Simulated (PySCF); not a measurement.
The aim was a calculation of H5GeNZn, singlet, geometry from GFN2-xTB (such geometries of metal compounds can be far from the true shape) with PySCF with BHANDHLYP/6-31G.

Input for PySCF:
```python
from pyscf import gto, scf, dft

mol = gto.Mole()
mol.atom = '''
    Zn   -0.22685536    0.72783173   -0.52592554
    N     0.14433191    2.29010460   -1.39755029
    H    -0.22588893    3.18029933   -1.09525714
    H     0.18942226    2.34948717   -2.40521523
    Ge    0.15612393   -1.19192628    0.79702849
    H     1.08741501   -2.23097292    0.23651650
    H     0.76538093   -0.96839572    2.15338602
    H    -1.01695744   -2.05446081    1.16627654
'''
mol.basis = '6-31g'
mol.verbose = 4
mol.build()

mf = dft.RKS(mol)
mf.xc = '50*HF + 0.5*B88, LYP'
mf.kernel()
```

The log (banner, timings and long lists left out):

```
PySCF version 2.14.0

[INPUT] verbose = 4
[INPUT] num. atoms = 8
[INPUT] num. electrons = 74
[INPUT] charge = 0
[INPUT] spin (= nelec alpha-beta = 2S) = 0
[INPUT] symmetry False subgroup None
[INPUT] Mole.unit = angstrom
[INPUT] Symbol           X                Y                Z      unit          X                Y                Z       unit  Magmom
[...]
nuclear repulsion = 383.570426349106
number of shells = 37
number of NR pGTOs = 222
number of NR cGTOs = 73
basis = 6-31g
ecp = {}

******** <class 'pyscf.dft.rks.RKS'> ********
method = RKS
initial guess = minao
damping factor = 0
level_shift factor = 0
DIIS = <class 'pyscf.scf.diis.CDIIS'>
diis_start_cycle = 1
diis_space = 8
diis_damp = 0
SCF conv_tol = 1e-09
SCF conv_tol_grad = None
SCF max_cycles = 50
direct_scf = True
direct_scf_tol = 1e-13
XC library pyscf.dft.libxc version 7.1.2
    S. Lehtola, C. Steigemann, M. J. T. Oliveira, and M. A. L. Marques,  SoftwareX 7, 1–5 (2018)
XC functionals = 50*HF + 0.5*B88, LYP
    A. D. Becke,  Phys. Rev. A 38, 3098 (1988)
    C. Lee, W. Yang, and R. G. Parr,  Phys. Rev. B 37, 785 (1988)
    B. Miehlich, A. Savin, H. Stoll, and H. Preuss,  Chem. Phys. Lett. 157, 200 (1989)
radial grids:
    Treutler-Ahlrichs [JCP 102, 346 (1995); DOI:10.1063/1.469408] (M4) radial grids

becke partition: Becke, JCP 88, 2547 (1988); DOI:10.1063/1.454033
pruning grids: <function nwchem_prune>
grids dens level: 3
symmetrized grids: False
atomic radii adjust function: <function treutler_atomic_radii_adjust>
small_rho_cutoff = 0
Set gradient conv threshold to 3.16228e-05
Initial guess from minao.
tot grids = 104224
init E= -11598.0887202784
[...]
cycle= 1 E= -12162.450361642  delta_E= -564  |g|=  130  |ddm|=  6.4
[...]
cycle= 2 E= -12299.3502726024  delta_E= -137  |g|= 61.6  |ddm|=  4.4
[...]
cycle= 3 E= -12363.4059237704  delta_E= -64.1  |g|= 30.4  |ddm|= 6.25
[...]
cycle= 4 E= -12385.5495057574  delta_E= -22.1  |g|= 11.3  |ddm|= 5.53
[...]
cycle= 5 E= -12389.53629284  delta_E= -3.99  |g|= 7.71  |ddm|= 1.81
[...]
cycle= 6 E= -12392.5545167782  delta_E= -3.02  |g|= 4.58  |ddm|= 2.57
[...]
cycle= 7 E= -12393.6792298521  delta_E= -1.12  |g|= 2.94  |ddm|= 2.35
[...]
cycle= 8 E= -12394.4546531798  delta_E= -0.775  |g|=  1.4  |ddm|= 3.33
[...]
cycle= 9 E= -12394.5587595244  delta_E= -0.104  |g|= 0.79  |ddm|= 0.875
[...]
cycle= 10 E= -12394.6000141987  delta_E= -0.0413  |g|= 0.38  |ddm|= 0.639
[...]
cycle= 11 E= -12394.604229922  delta_E= -0.00422  |g|= 0.215  |ddm|= 0.0512
[...]
[...]
[...]
cycle= 21 E= -12394.6070128315  delta_E= -0.000117  |g|= 0.004  |ddm|= 0.0625
[...]
cycle= 22 E= -12394.6071329345  delta_E= -0.00012  |g|= 0.0042  |ddm|= 0.0837
[...]
cycle= 23 E= -12394.6071253943  delta_E= 7.54e-06  |g|= 0.00368  |ddm|= 0.00644
[...]
cycle= 24 E= -12394.6072210289  delta_E= -9.56e-05  |g|= 0.0108  |ddm|= 0.122
[...]
cycle= 25 E= -12394.6072244093  delta_E= -3.38e-06  |g|= 0.0152  |ddm|= 0.0244
[...]
cycle= 26 E= -12394.6072272829  delta_E= -2.87e-06  |g|= 0.0158  |ddm|= 0.0238
[...]
cycle= 27 E= -12394.6072322585  delta_E= -4.98e-06  |g|= 0.0109  |ddm|= 0.00978
[...]
cycle= 28 E= -12394.6072340539  delta_E= -1.8e-06  |g|= 0.0104  |ddm|= 0.00953
[...]
cycle= 29 E= -12394.6072364955  delta_E= -2.44e-06  |g|= 0.00678  |ddm|= 0.00321
[...]
cycle= 30 E= -12394.6072386087  delta_E= -2.11e-06  |g|= 0.00306  |ddm|= 0.00605
[...]
cycle= 31 E= -12394.6072371895  delta_E= 1.42e-06  |g|= 0.00464  |ddm|= 0.00884
[...]
cycle= 32 E= -12394.6072393696  delta_E= -2.18e-06  |g|= 0.000415  |ddm|= 0.0164
[...]
cycle= 33 E= -12394.6072393909  delta_E= -2.12e-08  |g|= 0.000126  |ddm|= 0.00401
[...]
cycle= 34 E= -12394.6072393996  delta_E= -8.72e-09  |g|= 7.43e-05  |ddm|= 0.001
[...]
cycle= 35 E= -12394.6072394005  delta_E= -9.11e-10  |g|= 6.29e-05  |ddm|= 0.000207
[...]
cycle= 36 E= -12394.6072394008  delta_E= -3.57e-10  |g|= 5.98e-05  |ddm|= 3.48e-05
[...]
cycle= 37 E= -12394.6072394014  delta_E= -5.55e-10  |g|= 5.94e-05  |ddm|= 0.000173
[...]
cycle= 38 E= -12394.6072394016  delta_E= -2.04e-10  |g|= 5.93e-05  |ddm|= 3.64e-05
[...]
cycle= 39 E= -12394.6072394031  delta_E= -1.51e-09  |g|= 5.87e-05  |ddm|= 6.89e-05
[...]
cycle= 40 E= -12394.6072394074  delta_E= -4.33e-09  |g|= 5.71e-05  |ddm|= 0.000166
[...]
cycle= 41 E= -12394.6072394459  delta_E= -3.85e-08  |g|= 4.08e-05  |ddm|= 0.00188
[...]
cycle= 42 E= -12394.607239457  delta_E= -1.11e-08  |g|= 3.42e-05  |ddm|= 0.000885
[...]
cycle= 43 E= -12394.6072394627  delta_E= -5.75e-09  |g|= 2.52e-05  |ddm|= 0.000918
[...]
cycle= 44 E= -12394.6072394654  delta_E= -2.67e-09  |g|= 1.73e-05  |ddm|= 0.000642
[...]
cycle= 45 E= -12394.6072394672  delta_E= -1.87e-09  |g|= 1.14e-05  |ddm|= 0.00038
[...]
cycle= 46 E= -12394.6072394684  delta_E= -1.2e-09  |g|= 6.51e-06  |ddm|= 0.000334
[...]
cycle= 47 E= -12394.607239469  delta_E= -5.35e-10  |g|= 2.02e-06  |ddm|= 0.000308
[...]
Extra cycle  E= -12394.607239469  delta_E= 1.82e-12  |g|= 1.79e-06  |ddm|= 1.22e-07
converged SCF energy = -12394.607239469
```

Find the mistake and give the fix.

Exact exchange was typed in per cent. The run ends without an error, but with the wrong result: -12394.60724 Eh against -3913.35747 Eh for the correct input (-8481.25 Eh). Signs: functional in use 50*HF + 0.5*B88, LYP in place of bhandhlyp. Mend: '0.5*HF + 0.5*B88, LYP'.
```diff
 mf = dft.RKS(mol)
-mf.xc = '50*HF + 0.5*B88, LYP'
+mf.xc = 'bhandhlyp'
 mf.kernel()
```
